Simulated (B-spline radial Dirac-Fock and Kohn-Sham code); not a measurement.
Photoemission from Sg at Mg Kα (1253.6 eV), detector at θ = 60°, φ = 180°

System: atomic seaborgium, [Rn] 5f14 6d4 7s2 (predicted ground configuration). Calculated with a radial B-spline solver, using Dirac-Hartree-Slater photoionisation with a Latter tail; cross sections with all multipoles, angular parameters from the dipole term and its interference with E2. Thresholds are orbital energies of the model. For linearly polarised light dσ/dΩ = σ/(4π) [1 + β P₂(cos θ) + (δ + γ cos²θ) sin θ cos φ], with θ from the polarisation vector and φ the angle between the beam and the projection of the electron momentum on the plane normal to the polarisation. The dipole factor is 1 + βP₂ and the non-dipole term is the rest of the bracket. Open shells are filled statistically over j.

```csv
subshell,threshold (eV),σ (kb),β,γ,δ,dipole factor,non-dipole term,dσ/dΩ (kb/sr)
4d5/2,1238.3,178,1.44,0.03,0.005,0.820,-0.011,11.4
4f5/2,797.8,898,0.44,-0.07,-0.007,0.945,+0.022,69.1
4f7/2,771.0,1160,0.50,-0.08,-0.005,0.938,+0.022,88.8
5s,590.8,14.4,0.63,0.59,0.016,0.921,-0.142,0.889
5p1/2,499.1,9.22,0.21,0.50,0.045,0.974,-0.147,0.606
5p3/2,351.3,57.8,0.70,0.34,0.040,0.913,-0.108,3.70
5d3/2,216.3,61.8,0.49,0.25,0.039,0.939,-0.087,4.19
5d5/2,194.6,97.2,1.01,0.26,0.018,0.874,-0.073,6.20
5f5/2,39.44,98.6,0.92,-0.03,0.012,0.885,-0.003,6.92
5f7/2,35.47,125,0.96,-0.04,0.015,0.880,-0.004,8.73
6s,96.06,3.84,0.89,0.66,0.009,0.889,-0.150,0.226
6p1/2,65.76,2.28,0.58,0.76,-0.005,0.927,-0.159,0.139
6p3/2,39.22,10.4,0.88,0.36,0.016,0.890,-0.092,0.661
6d3/2,7.11,2.09,0.64,0.24,0.015,0.920,-0.065,0.142
6d5/2,5.48,2.83,1.13,0.22,0.005,0.859,-0.053,0.182
7s,8.62,0.415,0.93,0.66,0.008,0.884,-0.150,0.0242
```
